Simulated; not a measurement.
Reactions of CH5AlBF (`FC[BH][AlH2]`).

Computed with an electronic-structure code on PBE0-D4/def2-TZVP structures; ΔE is electronic, products minus reactants. CCSD(T)/CBS is the MP2 limit (def2-TZVPP, def2-QZVPP) plus CCSD(T) − MP2 in def2-TZVPP, frozen cores. This one scheme is used for every species. DFT in def2-TZVPP. Triplets are unrestricted, without spin–orbit coupling. For Se outer-core shells are correlated without core-valence functions, which leaves a few kJ/mol of doubt a bond. Scalar relativity is left out up to krypton. One conformer a species, not always the lowest. Close contacts that the SMILES don't draw, and that count in the energies: Al···F 2.14 Å in `FC[BH][AlH2]`; Cl···B 2.18 Å in `[AlH2][BH]CCl`; Se···Al 2.75 Å in `[AlH2][BH]C[SeH]`.

```csv
reaction,CCSD(T)/CBS(def2) (kJ/mol)
`FC[BH][AlH2]` + H–F → `FBCF` + `[AlH3]`,-144
`FC[BH][AlH2]` + HCl → `FCBCl` + `[AlH3]`,?
`FC[BH][AlH2]` + HCl → `[AlH2][BH]CCl` + H–F,?
`FC[BH][AlH2]` → `F[BH][AlH2]` + `[CH2]` (triplet),274
`FC[BH][AlH2]` + NH₃ → `NBCF` + `[AlH3]`,-155
`FC[BH][AlH2]` + H₂Se → `[AlH2][BH]C[SeH]` + H–F,-59
`FC[BH][AlH2]` + `C[SeH]` → `C[Se][BH][AlH2]` + `CF`,?
`FC[BH][AlH2]` + `[AlH2][SiH3]` → `F[CH2][AlH][SiH3]` + `[BH2][AlH2]`,44
`FC[BH][AlH2]` + `NCF` → `FCNCF` + `[BH2][AlH2]`,58
```

(1) Fill in the missing values. (An estimate is asked.)

Largest T1 diagnostic: 0.014, for `C[Se][BH][AlH2]`.

Results:

(1) The program gave: `FC[BH][AlH2]` + HCl → `FCBCl` + `[AlH3]`: -100.9 kJ/mol; `FC[BH][AlH2]` + HCl → `[AlH2][BH]CCl` + H–F: -18.9 kJ/mol; `FC[BH][AlH2]` + `C[SeH]` → `C[Se][BH][AlH2]` + `CF`: -94.8 kJ/mol.

Wall times of runs on species here (2 to 10 atoms): PBE0-D4/def2-TZVPP single point (21 runs), 0.15 to 5 s each on 2 to 4 threads; PBE0-D4/def2-TZVP vibrational analysis (18 runs), 1.2 s to 2.8 min each on 2 threads. They ran on various AMD EPYC, Arm Neoverse and Intel Xeon processors (where recorded). Some hosts were shared with other jobs. The program was a development build.
